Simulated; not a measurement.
The same ligand exchange along the group O, S, Se.

Calculated with an electronic-structure code (gas phase, PBE0-D4/def2-TZVP geometries, no zero-point term in ΔE). CBS: MP2 limit from def2 TZ/QZ plus the TZ coupled-cluster correction, frozen cores. This one scheme is used for every species. Functionals use def2-TZVPP. def2 core potentials past Kr. For In, Se outer-core shells are correlated without core-valence functions, which leaves a few kJ/mol of doubt a bond. Scalar relativity is left out up to krypton. One conformer a species, not always the lowest.

```
                                                    reaction  PBE-D4 (eV)  CCSD(T)/CBS(def2) (eV)
  `[CH3][In]([OH])[Cl]` + NH₃ → `[CH3][In]([NH2])[Cl]` + H₂O         0.18                    0.13
  `[CH3][In]([SH])[Cl]` + NH₃ → `[CH3][In]([NH2])[Cl]` + H₂S         0.90                    0.84
`[CH3][In]([Cl])[SeH]` + NH₃ → `[CH3][In]([NH2])[Cl]` + H₂Se         1.09                    1.07
```

Largest T1 diagnostic: 0.014, for `[CH3][In]([OH])[Cl]`.

Wall times of runs on species here: PBE0-D4/def2-TZVP vibrational analysis (8 runs), 0.8 s to 2.4 min each. They ran on 2 to 4 threads of various AMD EPYC and Arm Neoverse processors (where recorded). Some shared hosts; development build.
